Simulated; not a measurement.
Values are calculated unless marked as measured or tabulated.
Question: Cn3+, 109 electrons, occupied as [Rn] 5f14 6d9 (not the ground configuration). Code: a radial shooting solver on a logarithmic mesh with Libxc functionals. Model: scalar-relativistic Kohn-Sham, PBE, spin-polarised, spherical densities, finite nucleus; open shells are filled with parallel spins first (spin-orbit coupling, left out, can overturn this in heavy ions); Fermi nuclear charge, rms radius 6.07 fm (estimated from 0.836 A^(1/3) + 0.57 fm). Some entries of the table are withheld. Estimate them.

orbital  occ.  eigenvalue (Ry)  <r^2> (bohr^2)  <1/r> (bohr^-1)
1s down     1        -14124.98       0.0001407            187.1
1s up       1        -14124.98       0.0001407            187.1
2s up       1        -2876.910        0.002044            44.17
2s down     1        -2876.907        0.002044            44.17
2p up       3        -2162.393        0.002131            31.38
2p down     3        -2162.390        0.002131            31.38
3s up       1        -772.2898         0.01331            15.73
3s down     1        -772.2885         0.01331            15.73
3p up       3        -581.6738         0.01600            12.28
3p down     3        -581.6726         0.01600            12.28
3d up       5        -465.8117         0.01369            11.04
3d down     5        -465.8095         0.01369            11.04
4s up       1        -221.8224         0.05948            6.875
4s down     1        -221.8198         0.05948            6.875
4p up       3        -160.1502         0.07541            5.582
4p down     3        -160.1480         0.07541            5.581
4d up       5        -116.0708         0.08139            4.990
4d down     5        -116.0682         0.08139            4.990
4f up       7        -75.14495         0.07360            4.629
4f down     7        -75.14239         0.07360            4.629
5s up       1        -58.94625          0.2295            3.255
5s down     1        -58.94025          0.2296            3.255
5p up       3        -38.44394          0.3087            2.658
5p down     3        -38.43875          0.3087            2.658
5d up       5        -22.41543          0.3967            2.269
5d down     5        -22.41048          0.3966            2.269
6s up       1        -12.40022          0.9571              (1)
6s down     1        -12.37997          0.9551              (2)
5f up       7         -7.76513             (3)            1.829
5f down     7         -7.75610             (4)            1.830
6p up       3         -6.91956           1.506            1.133
6p down     3         -6.88162           1.502            1.135
6d up       5         -2.90391             (5)           0.7992
6d down     4         -2.85634             (6)           0.7987

Answer: 
(1) 6s up <1/r> (bohr^-1): 1.477
(2) 6s down <1/r> (bohr^-1): 1.479
(3) 5f up <r^2> (bohr^2): 0.5847
(4) 5f down <r^2> (bohr^2): 0.5834
(5) 6d up <r^2> (bohr^2): 2.922
(6) 6d down <r^2> (bohr^2): 2.935

The calculation behind this took 0.34 s of wall time on one thread (processor not recorded).
